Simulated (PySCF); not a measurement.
Geometry (Å), atoms numbered from 1 in this order:
```xyz
24

W    -0.0080    0.0097   -1.9265
C    -0.0143    0.0035   -0.1797
C    -0.0080   -0.0043    1.3084
C     0.9275    1.1027    1.8126
C    -1.4335    0.2463    1.8195
C     0.4882   -1.3702    1.8013
H     1.9526    0.9473    1.4436
H     0.9551    1.1142    2.9149
H     0.5897    2.0898    1.4631
H    -1.4551    0.2443    2.9221
H    -2.1212   -0.5327    1.4578
H    -1.8099    1.2188    1.4682
H     1.5038   -1.5749    1.4305
H    -0.1699   -2.1773    1.4462
H     0.5088   -1.3998    2.9035
N     1.9095   -0.1025   -2.3415
H     2.6916   -0.1592   -1.6995
H     2.2511   -0.1337   -3.3009
N    -0.8666    1.7267   -2.3501
H    -1.2282    2.4261   -1.7118
H    -1.0097    2.0338   -3.3112
N    -1.0592   -1.5935   -2.3604
H    -1.5004   -2.2498   -1.7267
H    -1.2516   -1.8658   -3.3233
```

Geometry: PBE0-D3(BJ)/def2-SVP; GIAO shifts from PySCF, gas phase, scalar relativity only through the core potential, averaged over equivalent atoms.

At wB97X-D/pcSseg-1 (def2-TZVP on W) (251 basis functions, 4 min wall time on 1 thread of an Intel Xeon, shared host):
```
                           atoms  δ (ppm)
                              C2    304.3
                              C3     47.9
                        C4/C5/C6     32.5
         H17/H18/H20/H21/H23/H24     4.11
H7/H8/H9/H10/H11/H12/H13/H14/H15     1.21
                     N16/N19/N22    107.6
```

References, each an isolated molecule treated in the same way: ¹³C (σ = 184.54 ppm), ¹H (σ = 31.38 ppm) against TMS; NH3 for ¹⁵N (σ = 263.98 ppm).

Question: Estimate the result of repeating the calculation with PBE0/pcSseg-1 (def2-TZVP on W).

Answer: 
| atoms | δ at PBE0/pcSseg-1 (def2-TZVP on W) | change |
| --- | --- | --- |
| C2 | 293.3 | -11.0 |
| C3 | 48.8 | +0.9 |
| C4/C5/C6 | 32.2 | -0.3 |
| H17/H18/H20/H21/H23/H24 | 4.20 | +0.09 |
| H7/H8/H9/H10/H11/H12/H13/H14/H15 | 1.24 | +0.03 |
| N16/N19/N22 | 115.4 | +7.8 |

Shifts are taken against calculated references (same method and geometry level): ¹³C (184.41 ppm) and ¹H (31.27 ppm) against TMS; NH3 for ¹⁵N (265.67 ppm).

The largest change is at C2 (carbon bonded to C, W). Cost: 251 basis functions, 3.8 min wall time on 1 thread of an Intel Xeon, shared host. The order of the carbon signals is the same at both levels.

W is described by an effective core potential, so it has no shielding of its own here; spin–orbit effects on the atoms bonded to it, which can be large, are absent, and the values of these neighbours are rough. Experimental scales use liquid or dissolved standards, which lie at an offset from isolated NH3 (liquid NH3: subtract about 20 ppm).
